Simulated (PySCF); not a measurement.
PySCF job for Cu(H) cation (CuH), SMILES [CuH] (connectivity only; charge and spin as stated), charge +1, multiplicity 2, CAM-B3LYP/def2-TZVPD. Coordinates come from a r2SCAN-D4/def2-TZVPD optimisation of neutral CuH; the cation was not relaxed (vertical ionisation). The spin state was assumed, not searched.

```python
import numpy as np
from pyscf import gto, scf, dft, lo
from pyscf.data import radii
from pyscf.prop.polarizability import uks as pol

mol = gto.M(
    atom='''
    Cu    0.00000000    0.00000000   -0.04962951
    H     0.00000000    0.00000000    1.43925591
    ''',
    basis='def2-TZVPD',
    charge=1,
    spin=1,
    max_memory=1600,
    verbose=4,
)
mf = dft.UKS(mol, xc='cam-b3lyp').density_fit(auxbasis='def2-universal-jkfit')
mf.grids.level = 3
mf.conv_tol = 1e-10
mf.max_cycle = 100
mf.kernel()
fine, coarse = mf.grids, dft.Grids(mol).set(level=1).build(with_non0tab=True)
for _ in range(3):  # follow internal instabilities
    mf.grids = coarse
    mo, _, stable, _ = mf.stability(return_status=True, nroots=4)
    mf.grids = fine
    if stable:
        break
    mf.kernel(mf.make_rdm1(mo, mf.mo_occ))
mf.analyze()

# [left out here: the lines that compute and print the populations, bond orders and multipoles]
```

Output:

```
[...]
  HOMO = -0.656989794979  LUMO = -0.405229366224  gap/eV = 6.85075
cycle= 9 E= -1640.84078953532  delta_E= -5.92e-06  |g|= 0.000883  |ddm|= 0.00564
  alpha nocc = 15  HOMO = -0.656964373738457  LUMO = -0.28646618476428
  beta  nocc = 14  HOMO = -0.705038335166179  LUMO = -0.405164091470096
  HOMO = -0.656964373738  LUMO = -0.40516409147  gap/eV = 6.85183
cycle= 10 E= -1640.84079096921  delta_E= -1.43e-06  |g|= 0.000243  |ddm|= 0.0036
  alpha nocc = 15  HOMO = -0.656942615492189  LUMO = -0.286402764480489
  beta  nocc = 14  HOMO = -0.704920432191113  LUMO = -0.405146550456568
  HOMO = -0.656942615492  LUMO = -0.405146550457  gap/eV = 6.85172
cycle= 11 E= -1640.84079103773  delta_E= -6.85e-08  |g|= 3.02e-05  |ddm|= 0.000927
  alpha nocc = 15  HOMO = -0.656941417589402  LUMO = -0.286401245344188
  beta  nocc = 14  HOMO = -0.704912891005472  LUMO = -0.405149880935968
  HOMO = -0.656941417589  LUMO = -0.405149880936  gap/eV = 6.85160
cycle= 12 E= -1640.84079103851  delta_E= -7.76e-10  |g|= 5.53e-06  |ddm|= 6.96e-05
  alpha nocc = 15  HOMO = -0.656941881298704  LUMO = -0.286401317754268
  beta  nocc = 14  HOMO = -0.704915463552952  LUMO = -0.405150545847662
  HOMO = -0.656941881299  LUMO = -0.405150545848  gap/eV = 6.85159
cycle= 13 E= -1640.84079103852  delta_E= -1.21e-11  |g|= 3.32e-06  |ddm|= 8.45e-06
  alpha nocc = 15  HOMO = -0.656941340021442  LUMO = -0.28640074241719
  beta  nocc = 14  HOMO = -0.704913665464302  LUMO = -0.405150110381126
  HOMO = -0.656941340021  LUMO = -0.405150110381  gap/eV = 6.85159
Extra cycle  E= -1640.84079103852  delta_E= -2.27e-12  |g|= 6.98e-06  |ddm|= 4.28e-06
converged SCF energy = -1640.84079103852  <S^2> = 0.75767807  2S+1 = 2.0076634
tot grids = 9912
uhf_internal: lowest eigs of H = [0.12711018 0.12711238 0.12900009 0.18861821]
<class 'pyscf.df.df_jk.DFUKS'> wavefunction is stable in the internal stability analysis
**** SCF Summaries ****
Total Energy =                       -1640.840791038522184
Nuclear Repulsion Energy =              10.307132376029314
One-electron Energy =                -2297.192379768679075
Two-electron Energy =                  646.044456354127533
Two-electron Coulomb Energy =          713.417703455842229
DFT Exchange-Correlation Energy =      -67.373247101714753
HOMO-LUMO gap [eV] =                     6.851588346193092
**** MO energy ****
                             alpha | beta                alpha | beta
MO #1   energy= -323.448291117634  | -323.447406026387  occ= 1 | 1
MO #2   energy= -39.2455853647387  | -39.2366070054782  occ= 1 | 1
MO #3   energy= -34.4621451131071  | -34.4506316284716  occ= 1 | 1
MO #4   energy= -34.4453606060659  | -34.4400704727524  occ= 1 | 1
MO #5   energy= -34.4453606060659  | -34.4400704727524  occ= 1 | 1
MO #6   energy= -4.74924977432213  | -4.73046533309625  occ= 1 | 1
MO #7   energy= -3.26767864531599  | -3.22824707126952  occ= 1 | 1
MO #8   energy= -3.23216756615039  | -3.22258112835465  occ= 1 | 1
MO #9   energy= -3.23216756615038  | -3.22258112835464  occ= 1 | 1
MO #10  energy= -0.785522413319943 | -0.721488788666419 occ= 1 | 1
MO #11  energy= -0.73065877805867  | -0.721488788666406 occ= 1 | 1
MO #12  energy= -0.730658778058666 | -0.711773895666776 occ= 1 | 1
MO #13  energy= -0.715140697161592 | -0.704914931617776 occ= 1 | 1
MO #14  energy= -0.715140583298294 | -0.704913665464302 occ= 1 | 1
MO #15  energy= -0.656941340021442 | -0.405150110381126 occ= 1 | 0
MO #16  energy= -0.303917211188203 | -0.28640074241719  occ= 0 | 0
MO #17  energy= -0.200020852603235 | -0.190082644008579 occ= 0 | 0
MO #18  energy= -0.200020852603232 | -0.190082644008574 occ= 0 | 0
MO #19  energy= -0.0850813103283041 | -0.0806682535167988 occ= 0 | 0
MO #20  energy= -0.0760165779174153 | -0.0684520335961789 occ= 0 | 0
MO #21  energy= -0.0275820016057269 | -0.0274096012351981 occ= 0 | 0
MO #22  energy= -0.0199817046821068 | -0.0134412977717722 occ= 0 | 0
MO #23  energy= -0.0199817046820936 | -0.0134412977717691 occ= 0 | 0
MO #24  energy= -0.00286723419337066 | -0.00298397254919976 occ= 0 | 0
MO #25  energy= -0.00286723419336235 | -0.00298397254919679 occ= 0 | 0
MO #26  energy= 0.0098118758318718 | 0.00784256910377498 occ= 0 | 0
MO #27  energy= 0.00981406219879496 | 0.00784259530257059 occ= 0 | 0
MO #28  energy= 0.118704932198733  | 0.121527291859809  occ= 0 | 0
MO #29  energy= 0.15153554054325   | 0.153159504254218  occ= 0 | 0
MO #30  energy= 0.151535540543267  | 0.153159504254228  occ= 0 | 0
MO #31  energy= 0.233122194448547  | 0.249970871230563  occ= 0 | 0
MO #32  energy= 0.245109509669223  | 0.263841109399916  occ= 0 | 0
MO #33  energy= 0.618783209243784  | 0.629400633738771  occ= 0 | 0
MO #34  energy= 0.618783209243786  | 0.629400633738778  occ= 0 | 0
MO #35  energy= 0.647311115914198  | 0.655549451883629  occ= 0 | 0
MO #36  energy= 0.64731206336342   | 0.655549920145369  occ= 0 | 0
MO #37  energy= 0.778343607692627  | 0.800595822008152  occ= 0 | 0
MO #38  energy= 1.43586815102922   | 1.49178049154975   occ= 0 | 0
MO #39  energy= 1.43586815102923   | 1.49178049154978   occ= 0 | 0
MO #40  energy= 1.63680564270965   | 1.66860393325309   occ= 0 | 0
MO #41  energy= 1.90788971869923   | 1.91878043185523   occ= 0 | 0
MO #42  energy= 1.90788971869923   | 1.91878043185525   occ= 0 | 0
MO #43  energy= 2.0040016050223    | 2.05495730670126   occ= 0 | 0
MO #44  energy= 2.34979755858039   | 2.3961412104949    occ= 0 | 0
MO #45  energy= 2.845629042004     | 2.86562492957028   occ= 0 | 0
MO #46  energy= 3.37254695314163   | 3.38297502604048   occ= 0 | 0
MO #47  energy= 3.3725470738399    | 3.38297596135036   occ= 0 | 0
MO #48  energy= 3.37741997943712   | 3.3835385185353    occ= 0 | 0
MO #49  energy= 3.37741997943713   | 3.38353851853531   occ= 0 | 0
MO #50  energy= 3.48351246530106   | 3.51825543893528   occ= 0 | 0
MO #51  energy= 5.47561425532437   | 5.48475804939566   occ= 0 | 0
MO #52  energy= 5.47561425532437   | 5.48476131625508   occ= 0 | 0
MO #53  energy= 5.48188917356935   | 5.49448375388485   occ= 0 | 0
MO #54  energy= 5.48188969843263   | 5.49448375388485   occ= 0 | 0
MO #55  energy= 5.48632327504822   | 5.49710525444476   occ= 0 | 0
MO #56  energy= 5.48632327504824   | 5.49710525444478   occ= 0 | 0
MO #57  energy= 5.59320263955017   | 5.62170173897245   occ= 0 | 0

To work with the spin densities directly, `use mulliken_meta_spin()` only printing them here.

 ** Mulliken spin pop alpha/beta on meta-lowdin orthogonal AOs **
 ** Mulliken Spin Density (per AO)  **
spin_pop of  0 Cu 1s        0.00000
spin_pop of  0 Cu 2s        0.00000
spin_pop of  0 Cu 3s        0.00002
spin_pop of  0 Cu 4s        0.21337
spin_pop of  0 Cu 5s        0.00965
spin_pop of  0 Cu 6s       -0.00003
spin_pop of  0 Cu 2px      -0.00000
spin_pop of  0 Cu 2py      -0.00000
spin_pop of  0 Cu 2pz      -0.00000
spin_pop of  0 Cu 3px      -0.00002
spin_pop of  0 Cu 3py      -0.00002
spin_pop of  0 Cu 3pz       0.00012
spin_pop of  0 Cu 4px      -0.00001
spin_pop of  0 Cu 4py      -0.00001
spin_pop of  0 Cu 4pz       0.00674
spin_pop of  0 Cu 5px       0.00001
spin_pop of  0 Cu 5py       0.00001
spin_pop of  0 Cu 5pz       0.00012
spin_pop of  0 Cu 6px      -0.00000
spin_pop of  0 Cu 6py      -0.00000
spin_pop of  0 Cu 6pz       0.00030
spin_pop of  0 Cu 3dxy     -0.00003
spin_pop of  0 Cu 3dyz     -0.00003
spin_pop of  0 Cu 3dz^2     0.29751
spin_pop of  0 Cu 3dxz     -0.00003
spin_pop of  0 Cu 3dx2-y2   -0.00003
spin_pop of  0 Cu 4dxy     -0.00000
spin_pop of  0 Cu 4dyz      0.00000
spin_pop of  0 Cu 4dz^2     0.00003
spin_pop of  0 Cu 4dxz      0.00000
spin_pop of  0 Cu 4dx2-y2   -0.00000
spin_pop of  0 Cu 5dxy     -0.00000
spin_pop of  0 Cu 5dyz      0.00001
spin_pop of  0 Cu 5dz^2     0.00035
spin_pop of  0 Cu 5dxz      0.00001
spin_pop of  0 Cu 5dx2-y2   -0.00000
spin_pop of  0 Cu 6dxy      0.00003
spin_pop of  0 Cu 6dyz      0.00001
spin_pop of  0 Cu 6dz^2     0.00012
spin_pop of  0 Cu 6dxz      0.00001
spin_pop of  0 Cu 6dx2-y2    0.00003
spin_pop of  0 Cu 4f-3     -0.00000
spin_pop of  0 Cu 4f-2     -0.00000
spin_pop of  0 Cu 4f-1     -0.00000
spin_pop of  0 Cu 4f+0      0.00001
spin_pop of  0 Cu 4f+1     -0.00000
spin_pop of  0 Cu 4f+2     -0.00000
spin_pop of  0 Cu 4f+3     -0.00000
spin_pop of  1 H 1s        0.46762
spin_pop of  1 H 2s       -0.00004
spin_pop of  1 H 3s        0.00119
spin_pop of  1 H 2px       0.00006
spin_pop of  1 H 2py       0.00006
spin_pop of  1 H 2pz       0.00285
spin_pop of  1 H 3px      -0.00001
spin_pop of  1 H 3py      -0.00001
spin_pop of  1 H 3pz       0.00007
 ** Mulliken Spin Density (per atom)  **
spin density of  0 Cu =      0.52822
spin density of  1 H =      0.47178
 ** Mulliken pop alpha/beta on meta-lowdin orthogonal AOs **
 ** Mulliken pop       alpha | beta **
pop of  0 Cu 1s        0.99999 | 0.99999
pop of  0 Cu 2s        0.99988 | 0.99988
pop of  0 Cu 3s        0.99964 | 0.99962
pop of  0 Cu 4s        0.27675 | 0.06338
pop of  0 Cu 5s        0.01493 | 0.00527
pop of  0 Cu 6s        0.00040 | 0.00043
pop of  0 Cu 2px       0.99998 | 0.99999
pop of  0 Cu 2py       0.99998 | 0.99999
pop of  0 Cu 2pz       0.99998 | 0.99999
pop of  0 Cu 3px       0.99992 | 0.99994
pop of  0 Cu 3py       0.99992 | 0.99994
pop of  0 Cu 3pz       0.99995 | 0.99983
pop of  0 Cu 4px       0.00004 | 0.00006
pop of  0 Cu 4py       0.00004 | 0.00006
pop of  0 Cu 4pz       0.00851 | 0.00177
pop of  0 Cu 5px       0.00006 | 0.00005
pop of  0 Cu 5py       0.00006 | 0.00005
pop of  0 Cu 5pz       0.00051 | 0.00039
pop of  0 Cu 6px       0.00000 | 0.00000
pop of  0 Cu 6py       0.00000 | 0.00000
pop of  0 Cu 6pz       0.00050 | 0.00020
pop of  0 Cu 3dxy      0.99979 | 0.99982
pop of  0 Cu 3dyz      0.99969 | 0.99972
pop of  0 Cu 3dz^2     0.97622 | 0.67871
pop of  0 Cu 3dxz      0.99969 | 0.99972
pop of  0 Cu 3dx2-y2    0.99979 | 0.99982
pop of  0 Cu 4dxy      0.00000 | 0.00000
pop of  0 Cu 4dyz      0.00000 | 0.00000
pop of  0 Cu 4dz^2     0.00010 | 0.00007
pop of  0 Cu 4dxz      0.00000 | 0.00000
pop of  0 Cu 4dx2-y2    0.00000 | 0.00000
pop of  0 Cu 5dxy      0.00001 | 0.00001
pop of  0 Cu 5dyz      0.00002 | 0.00002
pop of  0 Cu 5dz^2     0.00040 | 0.00006
pop of  0 Cu 5dxz      0.00002 | 0.00002
pop of  0 Cu 5dx2-y2    0.00001 | 0.00001
pop of  0 Cu 6dxy      0.00020 | 0.00016
pop of  0 Cu 6dyz      0.00018 | 0.00017
pop of  0 Cu 6dz^2     0.00050 | 0.00037
pop of  0 Cu 6dxz      0.00018 | 0.00017
pop of  0 Cu 6dx2-y2    0.00020 | 0.00016
pop of  0 Cu 4f-3      0.00000 | 0.00000
pop of  0 Cu 4f-2      0.00000 | 0.00000
pop of  0 Cu 4f-1      0.00000 | 0.00000
pop of  0 Cu 4f+0      0.00001 | 0.00000
pop of  0 Cu 4f+1      0.00000 | 0.00000
pop of  0 Cu 4f+2      0.00000 | 0.00000
pop of  0 Cu 4f+3      0.00000 | 0.00000
pop of  1 H 1s        0.71375 | 0.24614
pop of  1 H 2s        0.00045 | 0.00049
pop of  1 H 3s        0.00120 | 0.00001
pop of  1 H 2px       0.00009 | 0.00003
pop of  1 H 2py       0.00009 | 0.00003
pop of  1 H 2pz       0.00624 | 0.00340
pop of  1 H 3px       0.00001 | 0.00002
pop of  1 H 3py       0.00001 | 0.00002
pop of  1 H 3pz       0.00008 | 0.00001
In total            15.00000 | 14.00000
 [note: PySCF takes these on meta-Lowdin orbitals]
 ** Mulliken atomic charges   ( Nelec_alpha | Nelec_beta ) **
charge of  0Cu =      0.97208  (    14.27807     13.74985 )
charge of  1H =      0.02792  (     0.72193      0.25015 )

WARN: System has nonzero charge 1; the dipole moment is origin-dependent.
Location of origin: [0. 0. 0.]

Dipole moment(X, Y, Z, Debye):  0.00000,  0.00000, -0.79264
Mulliken charges [0.6668 0.3332] spin [0.6571 0.3429]
lowdin charges [0.9242 0.0758] spin [0.5858 0.4142]
meta_lowdin charges [0.9721 0.0279] spin [0.5282 0.4718]
bond order Cu1-H2: Mayer 0.777, Wiberg (Lowdin) 0.940
dipole / D [ 0.      0.     -0.7926] traceless quadrupole (Buckingham) / D A [[-0.6365 -0.      0.    ]
 [-0.     -0.6365 -0.    ]
 [ 0.     -0.      1.2731]]
ESP charges [ 1.0633 -0.0633]
Isotropic polarizability 13.6744300505
Polarizability anisotropy 9.02288578673
```

The calculation finished and met its thresholds.
